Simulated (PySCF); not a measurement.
Field gradients from PBE0/pcSseg-1 densities (PySCF, non-relativistic) at GFN2-xTB geometries, isolated species, one conformer each; χzz is the principal value of largest magnitude, with Q(14N) = 0.02044 b, Q(17O) = −0.0256 b, Q(33S) = −0.0678 b. Where η is near 1, a small change in the tensor can flip the sign of χzz. GFN2-xTB bond lengths can be off by several hundredths of an ångström, more for odd bonds, and the gradients follow them. The basis is small and wasn't made for field gradients, so the couplings can be 20 % off.

Q: These 14N couplings (χzz in MHz, η) are listed in rising order: (-6.082, 0.15); (-4.989, 0.47); (-4.738, 0.42); (-3.240, 0.52); (2.736, 0.69); (4.331, 0.91). Assign them to: N8 (pyridine-type nitrogen) in `[CH3:1][CH2:2][c:3]1[cH:4][c:5]([S:6][SiH3:7])[n:8][nH:9]1`; N3 (pyridine-type nitrogen) in `[CH3:1][c:2]1[n:3][n:4]([CH3:5])[n:6][c:7]1[CH:8]=[O:9]`; N9 (silicon-bound nitrogen) in `[CH:1]#[C:2][Si@:3]1([NH:4][CH3:5])[CH2:6][CH2:7][CH2:8][NH:9]1`; N5 (pyrrole-type nitrogen) in `[CH3:1][c:2]1[cH:3][n:4][n:5]([SiH:6]([CH3:7])[CH3:8])[cH:9]1`; N7 (pyrrole-type nitrogen) in `[CH3:1][C:2](=[O:3])[c:4]1[cH:5][n:6][n:7]([CH3:8])[n:9]1`; N5 (secondary amine nitrogen) in `[N:1]#[C:2][SiH2:3][CH2:4][NH:5][CH2:6][CH:7]1[CH2:8][CH2:9]1`.

A: -6.082 MHz, η 0.15: N5 (secondary amine nitrogen) in `[N:1]#[C:2][SiH2:3][CH2:4][NH:5][CH2:6][CH:7]1[CH2:8][CH2:9]1`; -4.989 MHz, η 0.47: N3 (pyridine-type nitrogen) in `[CH3:1][c:2]1[n:3][n:4]([CH3:5])[n:6][c:7]1[CH:8]=[O:9]`; -4.738 MHz, η 0.42: N9 (silicon-bound nitrogen) in `[CH:1]#[C:2][Si@:3]1([NH:4][CH3:5])[CH2:6][CH2:7][CH2:8][NH:9]1`; -3.240 MHz, η 0.52: N7 (pyrrole-type nitrogen) in `[CH3:1][C:2](=[O:3])[c:4]1[cH:5][n:6][n:7]([CH3:8])[n:9]1`; 2.736 MHz, η 0.69: N5 (pyrrole-type nitrogen) in `[CH3:1][c:2]1[cH:3][n:4][n:5]([SiH:6]([CH3:7])[CH3:8])[cH:9]1`; 4.331 MHz, η 0.91: N8 (pyridine-type nitrogen) in `[CH3:1][CH2:2][c:3]1[cH:4][c:5]([S:6][SiH3:7])[n:8][nH:9]1`.

Q: These 17O couplings (χzz in MHz, η) are listed in rising order: (-10.29, 0.35); (-9.270, 0.22); (-7.851, 0.06); (12.04, 0.43). Assign them to: O4 (oxygen singly bound to a carbonyl carbon) in `[CH3:1][C:2](=[O:3])[O:4][Si@H:5]([CH2:6][C:7]#[N:8])[SiH2:9][NH2:10]`; the ketone oxygen of `CC(=O)c1cnn(C)n1`; O3 (ester single-bonded oxygen) in `[O:1]=[CH:2][O:3][C@:4]1([SiH3:5])[CH:6]=[C:7]([Cl:8])[CH2:9]1`; the sulfinyl oxygen of `C=C[C@@](C)(C#N)C[S@@](C)=O`.

A: -10.29 MHz, η 0.35: the sulfinyl oxygen of `C=C[C@@](C)(C#N)C[S@@](C)=O`; -9.270 MHz, η 0.22: O3 (ester single-bonded oxygen) in `[O:1]=[CH:2][O:3][C@:4]1([SiH3:5])[CH:6]=[C:7]([Cl:8])[CH2:9]1`; -7.851 MHz, η 0.06: O4 (oxygen singly bound to a carbonyl carbon) in `[CH3:1][C:2](=[O:3])[O:4][Si@H:5]([CH2:6][C:7]#[N:8])[SiH2:9][NH2:10]`; 12.04 MHz, η 0.43: the ketone oxygen of `CC(=O)c1cnn(C)n1`.

Q: These 33S couplings (χzz in MHz, η) are listed in rising order: (-36.11, 0.74); (-33.96, 0.47); (32.47, 0.83); (49.25, 0.62). Assign them to: the sulfur bonded to Si and H of `N#CCC1(N[SiH2]S)CC1`; the ring sulfur of `FCc1ncns1`; the ring sulfur of `Cc1nsc(F)n1`; the sulfide sulfur of `CS[C@@H]1CC[Si@@]1(N)C#N`.

A: -36.11 MHz, η 0.74: the ring sulfur of `Cc1nsc(F)n1`; -33.96 MHz, η 0.47: the ring sulfur of `FCc1ncns1`; 32.47 MHz, η 0.83: the sulfur bonded to Si and H of `N#CCC1(N[SiH2]S)CC1`; 49.25 MHz, η 0.62: the sulfide sulfur of `CS[C@@H]1CC[Si@@]1(N)C#N`.

All sites together:

```tsv
nucleus	site	Vzz (au)	η	χzz (MHz)
14N	N8 (pyridine-type nitrogen) in [CH3:1][CH2:2][c:3]1[cH:4][c:5]([S:6][SiH3:7])[n:8][nH:9]1	0.902	0.91	4.331
14N	N3 (pyridine-type nitrogen) in [CH3:1][c:2]1[n:3][n:4]([CH3:5])[n:6][c:7]1[CH:8]=[O:9]	-1.039	0.47	-4.989
14N	N9 (silicon-bound nitrogen) in [CH:1]#[C:2][Si@:3]1([NH:4][CH3:5])[CH2:6][CH2:7][CH2:8][NH:9]1	-0.987	0.42	-4.738
14N	N5 (pyrrole-type nitrogen) in [CH3:1][c:2]1[cH:3][n:4][n:5]([SiH:6]([CH3:7])[CH3:8])[cH:9]1	0.570	0.69	2.736
14N	N7 (pyrrole-type nitrogen) in [CH3:1][C:2](=[O:3])[c:4]1[cH:5][n:6][n:7]([CH3:8])[n:9]1	-0.675	0.52	-3.240
14N	N5 (secondary amine nitrogen) in [N:1]#[C:2][SiH2:3][CH2:4][NH:5][CH2:6][CH:7]1[CH2:8][CH2:9]1	-1.266	0.15	-6.082
17O	O4 (oxygen singly bound to a carbonyl carbon) in [CH3:1][C:2](=[O:3])[O:4][Si@H:5]([CH2:6][C:7]#[N:8])[SiH2:9][NH2:10]	1.305	0.06	-7.851
17O	the ketone oxygen of CC(=O)c1cnn(C)n1	-2.001	0.43	12.04
17O	O3 (ester single-bonded oxygen) in [O:1]=[CH:2][O:3][C@:4]1([SiH3:5])[CH:6]=[C:7]([Cl:8])[CH2:9]1	1.541	0.22	-9.270
17O	the sulfinyl oxygen of C=C[C@@](C)(C#N)C[S@@](C)=O	1.711	0.35	-10.29
33S	the sulfur bonded to Si and H of N#CCC1(N[SiH2]S)CC1	-2.038	0.83	32.47
33S	the ring sulfur of FCc1ncns1	2.132	0.47	-33.96
33S	the ring sulfur of Cc1nsc(F)n1	2.267	0.74	-36.11
33S	the sulfide sulfur of CS[C@@H]1CC[Si@@]1(N)C#N	-3.092	0.62	49.25
```

Cost: 13 timed runs behind this (PBE0/pcSseg-1 NMR shielding; inputs of 10 to 21 atoms) needed 14 s to 2.2 min of wall time each (median 49 s), on one thread of various AMD EPYC, Arm Neoverse and Intel Xeon processors (where recorded). Some hosts were shared with other jobs, which can slow a run.
